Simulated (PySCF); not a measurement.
C6H6O2Si.
SMILES: `O=C1C(=O)C=CC(=C1)[SiH3]`

Computed with PBE0/def2-SV(P) geometry optimisation, gas phase in PySCF 2.14.0.

Masses are those of the commonest isotopes; rigid-rotor values at the optimised geometry. 

Task: Give the principal moments of inertia and the rotational constants in GHz.

Result: Ia = 168.14, Ib = 571.67, Ic = 733.88 u·Å²; 505379 MHz·u·Å²/I gives 3006, 884.0 and 688.6 MHz, that is A = 3.0057, B = 0.8840, C = 0.6886 GHz.

Task: What kind of rotor is it?

Result: An asymmetric top: κ = (2 × 884.0 − 3006 − 688.6)/(3006 − 688.6) = -0.83.

Task: What does the inertial defect say?

Result: Not planar: Δ = Ic − Ia − Ib = -5.93 u·Å². For a rigid frame Δ = −2 Σ m c², so Σ m c² = 2.97 u·Å² lies off the ab plane, practically all of it from hydrogen. The atom farthest from that plane is 1.21 Å away.

Task: Give the other two planar moments, Paa and Pbb, and the rms extents of the mass along the axes.

Result: Paa = Σ m a² = (Ib + Ic − Ia)/2 = 568.70 and Pbb = Σ m b² = (Ia + Ic − Ib)/2 = 165.18 u·Å². With the mass M = 138.01 u, the rms extents √(P/M) along a, b and c are 2.03, 1.09, 0.15 Å.

Task: Which lines would a microwave search look for?

Result: The dipole components are |μa| = 4.50 D, |μb| = 1.83 D, |μc| = 0.00 D; the mirror of this Cs structure is the ab plane, so μc vanishes by symmetry and there are no c-type lines. Intensities carry the squares of the components, which stand as 1.00 : 0.16 (a : b). Some lines, for components of 0.1 D or more:

| type | branch | J(Ka,Kc) | MHz | lower level (cm⁻¹) |
| --- | --- | --- | --- | --- |
| a | Q | 2(1,1) ← 2(1,2) | 586 | 0.222 |
| b | R | 2(0,2) ← 1(1,1) | 1011 | 0.123 |
| b | Q | 1(1,0) ← 1(0,1) | 2317 | 0.052 |
| a | R | 2(1,2) ← 1(1,1) | 2950 | 0.123 |
| a | R | 2(1,1) ← 1(1,0) | 3341 | 0.130 |
| b | R | 1(1,1) ← 0(0,0) | 3694 | 0.000 |
| b | Q | 2(2,0) ← 2(1,1) | 6378 | 0.241 |
| b | Q | 2(2,1) ← 2(1,2) | 6951 | 0.222 |
| b | R | 2(2,1) ← 1(1,0) | 9706 | 0.130 |
| b | R | 2(2,0) ← 1(1,1) | 9914 | 0.123 |

Task: Estimate the classical rotational partition function at 50 K, 100 K and 200 K.

Result: Point group Cs, symmetry number σ = 1; q = (√π/σ)·√((kT/h)³/(ABC)), k/h = 20836.6 MHz/K: 44100 at 50 K, 125000 at 100 K, 352000 at 200 K.

Not checked by PBE0/def2-SV(P) frequencies. Constants of a rigid frame at the computed geometry: no zero-point averaging, no centrifugal distortion. A rigid rotor knows nothing of internal rotation, which can split or shift real lines.

The PBE0/def2-SV(P) geometry optimisation behind this (15 atoms in its input) took 57 s on one thread of Arm Neoverse V2, with a peak memory of 0.61 GiB. The host was shared, so the time is rough.
